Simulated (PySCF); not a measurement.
# Finite-field polarisability of P⁻ (phosphorus, charge -1)

[Ne] 3s2 3p4, high-spin 3P determinant. All numbers are calculated (PySCF 2.14, the non-relativistic Hamiltonian (point nucleus), in dyall-av3z (19s12p3d2f, 84 functions)). Frozen: [Ne]. Energy changes in a uniform field (μhartree):

| axis | F (au) | HF | MP2 | CCSD | CCSD(T) |
| --- | --- | --- | --- | --- | --- |
| x | 0.0019 | -94.973 | -102.016 | -102.400 | -104.685 |
| x | 0.0038 | -380.156 | -408.411 | -409.980 | -419.150 |
| y | 0.0014 | -100.490 | -108.742 | -108.347 | -112.070 |
| y | 0.0028 | -403.925 | -434.186 | -434.387 | -448.918 |

By symmetry the remaining axis equals x.

Derive α along x at CCSD(T) from the two fields.

With ΔE = −αF²/2 − γF⁴/24, α = −(16 ΔE(F) − ΔE(2F))/(6F²) = 57.98 bohr³.

And the mean polarisability at each level?

The components xx, yy, zz at CCSD(T) are 57.98, 114.3, 57.98, the third axis being equal by symmetry to one of the two computed. Means: HF 69.19, MP2 74.68, CCSD 74.63, CCSD(T) 76.75 bohr³.

The polarisability of an anion needs two sets of diffuse s and p functions; this basis lacks them, so these values show the method and not the converged property.
